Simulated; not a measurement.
Reactions of C₃H₈BNO, SMILES `CN=C(C)BO`.

Program: an electronic-structure code. Geometries: PBE0-D4/def2-TZVP. ΔE: electronic, gas phase. CCSD(T)/CBS is the MP2 limit (def2-TZVPP, def2-QZVPP) plus CCSD(T) − MP2 in def2-TZVPP, frozen cores. This one scheme is used for every species. Double bonds are as drawn, so ΔE can hold a change between cis and trans. Functionals use def2-TZVPP. def2 core potentials past Kr. For Sn outer-core shells are correlated without core-valence functions, which leaves a few kJ/mol of doubt a bond. Each species was taken in one conformer, which may not be the lowest.

| reaction | ωB97X-V (eV) | PBE-D4 (eV) | PBE0-D4 (eV) | HF/CBS(def2) (eV) | CCSD(T)/CBS(def2) (eV) |
| --- | --- | --- | --- | --- | --- |
| `C/N=C(\C)BO` + `NCS` → `OBNCS` + `C/C=N/C` | -1.31 | -1.34 | -1.35 | -1.36 | -1.28 |
| `C/N=C(\C)BO` + `C[NH][AlH2]` → `CC1=[N+](C)[AlH2-][N]1C` + `BO` | -1.06 | -1.01 | -1.10 | -1.00 | -0.94 |
| `C/N=C(\C)BO` + HCl → `C/N=C(/C)Cl` + `BO` | 0.25 | 0.15 | 0.22 | 0.26 | 0.30 |
| `C/N=C(\C)BO` + `SB(Cl)Cl` → `CSB(Cl)Cl` + `CC(=N)BO` | -0.19 | -0.19 | -0.20 | -0.22 | -0.22 |
| `C/N=C(\C)BO` + `CO[Si](N)(F)F` → `CN[Si](F)(F)OC` + `CC(=N)BO` | 0.16 | 0.20 | 0.18 | 0.08 | 0.18 |
| `C/N=C(\C)BO` + `OBF` → `OBOBF` + `C/C=N/C` | -1.19 | -1.11 | -1.16 | -1.49 | -1.16 |
| `C/N=C(\C)BO` + `OCS` → `OBSCO` + `C/C=N/C` | -0.92 | -0.99 | -0.98 | -0.95 | -0.90 |
| `C/N=C(\C)BO` + `[OH][SnH3]` → `OB[O][SnH3]` + `C/C=N/C` | -1.63 | -1.56 | -1.61 | -1.86 | -1.62 |

Largest T1 diagnostic: 0.014, for `OB[O][SnH3]`.

Wall-clock times of runs on species here (2 to 18 atoms): PBE-D4/def2-TZVPP single point (20 runs), 0.25 to 20 s each on 2 to 4 threads, plus one NVIDIA H100 GPU for 2 of the runs; PBE0-D4/def2-TZVP vibrational analysis (14 runs), 1.5 s to 4 min each on 2 to 4 threads. They ran on various AMD EPYC, Arm Neoverse and Intel Xeon processors (where recorded). Some hosts and some GPUs were shared, so the times are rough. The program was a development build.
